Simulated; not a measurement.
System: BiBr, net charge 0, triplet state. SMILES: [Bi][Br]
Geometry from a B3LYP-D3(BJ)/def2-TZVP optimisation:
```
Bi
Br 1 2.6092
```
Charge 0, spin multiplicity 3.

Computed values are from the program. Frozen core in correlated methods unless marked; unrestricted references for open shells; no spin-orbit coupling. The frozen core is the preceding noble-gas configuration, with the filled d and f shells of earlier blocks. In def2 rows, elements after Kr have scalar-relativistic effective core potentials. CBS marks a two-point X^-3 extrapolation of the correlation energy; Hartree-Fock from the larger set.

**Question.** What is the total energy at CCSD(T)/CBS(def2-TZVPPD,def2-QZVPPD)?

**Answer.** -2786.3951 Eh.

**Question.** What is the vertical ionisation energy (to the doublet) at CCSD(T)/CBS(def2-TZVPPD,def2-QZVPPD)?

**Answer.** 8.37 eV.

**Question.** What is the atomisation energy De at CCSD(T)/CBS(def2-TZVPPD,def2-QZVPPD)?

**Answer.** 253.7 kJ/mol.

**Question.** What is the zero-point energy at B3LYP-D3(BJ)/def2-TZVP, harmonic?

**Answer.** 1.3 kJ/mol.

**Question.** What is the dipole moment at CCSD(T)/def2-SVPD?

**Answer.** 3.03 D.
